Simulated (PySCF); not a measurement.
Members of one series of related molecules.

All values: PBE0/pcSseg-1 (PySCF) at GFN2-xTB geometries, gas phase, one conformer each.

(1) Rank by the lowest IAO charge on any atom, highest value first.
A. `CC[SiH2]C#C[SiH2]NC(C)=O`
B. `CC[SiH2]C#C[SiH2]NC`
C. `C=CC[SiH2]C#C[SiH2]CC`

(2) Rank by dipole moment, highest first.
A. `[CH3:1][CH2:2][SiH2:3][C:4]#[C:5][SiH2:6][NH:7][C:8]([CH3:9])=[O:10]` with C1–C2–Si3–C4 -58°, C5–Si6–N7–C8 180°, Si6–N7–C8–C9 180°
B. `[CH3:1][CH2:2][SiH2:3][C:4]#[C:5][SiH2:6][CH:7]1[CH2:8][CH2:9]1` with C1–C2–Si3–C4 61°, C5–Si6–C7–C8 159°
C. `[CH2:1]=[CH:2][SiH2:3][C:4]#[C:5][SiH2:6][CH2:7][CH3:8]` with C1–C2–Si3–C4 0°, C5–Si6–C7–C8 -177°
D. `[CH3:1][CH2:2][SiH2:3][C:4]#[C:5][SiH2:6][S:7][CH3:8]` with C1–C2–Si3–C4 55°, C5–Si6–S7–C8 -55°
E. `[CH3:1][CH2:2][SiH2:3][C:4]#[C:5][SiH2:6][C:7](=[O:8])[O:9][CH3:10]` with C1–C2–Si3–C4 60°, C5–Si6–C7–O8 89°, Si6–C7–O9–C10 178°

Results:

(1) C (-0.534 e), A (-0.614 e), B (-0.673 e).

(2) A (3.25 D), D (1.85 D), E (1.66 D), B (1.21 D), C (0.58 D).

All values together:

| SMILES | formula | μ (D) | HOMO (eV) | LUMO (eV) | lowest IAO charge (e) | highest IAO charge (e) | lowest Hirshfeld charge (e) | highest Hirshfeld charge (e) |
| --- | --- | --- | --- | --- | --- | --- | --- | --- |
| CC[SiH2]C#C[SiH2]C1CC1 | C7H14Si2 | 1.21 | -7.76 | -0.35 | -0.529 (C) | +0.785 (Si) | -0.151 (C) | +0.361 (Si) |
| CC[SiH2]C#C[SiH2]C(=O)OC | C6H12O2Si2 | 1.66 | -7.60 | -0.89 | -0.528 (C) | +0.773 (Si) | -0.253 (O) | +0.365 (Si) |
| C=C[SiH2]C#C[SiH2]CC | C6H12Si2 | 0.58 | -7.89 | -0.44 | -0.530 (C) | +0.780 (Si) | -0.151 (C) | +0.361 (Si) |
| CC[SiH2]C#C[SiH2]SC | C5H12SSi2 | 1.85 | -6.85 | -0.84 | -0.529 (C) | +0.772 (Si) | -0.150 (C) | +0.365 (Si) |
| CC[SiH2]C#C[SiH2]NC | C5H13NSi2 | 0.60 | -6.76 | -0.51 | -0.673 (N) | +0.908 (Si) | -0.244 (N) | +0.383 (Si) |
| CC[SiH2]C#C[SiH2]NC(C)=O | C6H13NOSi2 | 3.25 | -7.63 | -0.60 | -0.614 (N) | +0.913 (Si) | -0.270 (O) | +0.391 (Si) |
| CC[SiH2]C#C[SiH2]C(C)C | C7H16Si2 | 1.20 | -7.73 | -0.41 | -0.529 (C) | +0.772 (Si) | -0.151 (C) | +0.362 (Si) |
| C=CC[SiH2]C#C[SiH2]CC | C7H14Si2 | 0.62 | -7.16 | -0.42 | -0.534 (C) | +0.785 (Si) | -0.151 (C) | +0.365 (Si) |

Conformers: `[CH3:1][CH2:2][SiH2:3][C:4]#[C:5][SiH2:6][CH:7]1[CH2:8][CH2:9]1` with C1–C2–Si3–C4 61°, C5–Si6–C7–C8 159°; `[CH3:1][CH2:2][SiH2:3][C:4]#[C:5][SiH2:6][C:7](=[O:8])[O:9][CH3:10]` with C1–C2–Si3–C4 60°, C5–Si6–C7–O8 89°, Si6–C7–O9–C10 178°; `[CH2:1]=[CH:2][SiH2:3][C:4]#[C:5][SiH2:6][CH2:7][CH3:8]` with C1–C2–Si3–C4 0°, C5–Si6–C7–C8 -177°; `[CH3:1][CH2:2][SiH2:3][C:4]#[C:5][SiH2:6][S:7][CH3:8]` with C1–C2–Si3–C4 55°, C5–Si6–S7–C8 -55°; `[CH3:1][CH2:2][SiH2:3][C:4]#[C:5][SiH2:6][NH:7][CH3:8]` with C1–C2–Si3–C4 -58°, C5–Si6–N7–C8 51°; `[CH3:1][CH2:2][SiH2:3][C:4]#[C:5][SiH2:6][NH:7][C:8]([CH3:9])=[O:10]` with C1–C2–Si3–C4 -58°, C5–Si6–N7–C8 180°, Si6–N7–C8–C9 180°; `[CH3:1][CH2:2][SiH2:3][C:4]#[C:5][SiH2:6][CH:7]([CH3:8])[CH3:9]` with C1–C2–Si3–C4 63°, C5–Si6–C7–C8 -60°; `[CH2:1]=[CH:2][CH2:3][SiH2:4][C:5]#[C:6][SiH2:7][CH2:8][CH3:9]` with C1–C2–C3–Si4 -106°, C2–C3–Si4–C5 -58°, C6–Si7–C8–C9 -53°.

Run times: 8 timed runs behind this (PBE0/pcSseg-1 NMR shielding; inputs of 20 to 25 atoms) needed 69 s to 2.1 min of wall time each (median 1.8 min), on one thread of Arm Neoverse N1. The hosts were shared with other jobs.
